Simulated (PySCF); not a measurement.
Exercise with solution: chemical shift, span and skew from a shielding tensor

Ga(F)2(OH)(AsH3) (AsF2GaH4O), SMILES [AsH3].[OH][Ga]([F])[F] (of its parts, which are bonded in the computed structure), neutral, multiplicity 1. Atoms are numbered in the order given.

```xyz
9

Ga     0.0249     0.5287     0.7790
F      1.7547     0.2529     0.9370
F     -1.0146    -0.4634     1.7967
O     -0.5428     2.1508     0.3080
H     -1.4178     2.3447     0.6602
As    -0.0490    -0.9112    -1.3914
H      0.4560    -2.3245    -1.2648
H      0.8098    -0.4644    -2.5456
H     -1.3226    -1.1902    -2.1492
```
Charge 0, spin multiplicity 1.

Coordinates come from a PBE0-D3(BJ)/def2-SVP optimisation. One conformer was computed; it need not be the lowest.

GIAO shieldings from PBE/pcSseg-1 (PySCF), non-relativistic, no solvent. The symmetric part of the tensor of F2 has the principal values 247.5, 294.9, 401.6 ppm. The same nucleus in CFCl3 has σ = 133.6 ppm at this level (PySCF, at its B3LYP-D3(BJ)/def2-TZVP geometry).

Task: Work out the isotropic shielding, the ¹⁹F shift against CFCl3, the span and the skew.

Result: 
σ(iso) = (σ11 + σ22 + σ33)/3 = 314.7 ppm. δ = σ(ref) − σ(iso) = 133.6 − (314.7) = -181.1 ppm.
Span Ω = σ33 − σ11 = 154.1 ppm. Skew κ = 3(σ(iso) − σ22)/Ω = 0.38. Tumbling in solution averages the tensor to δ; in a static solid the shielding alone would spread this spin-1/2 line over Ω.
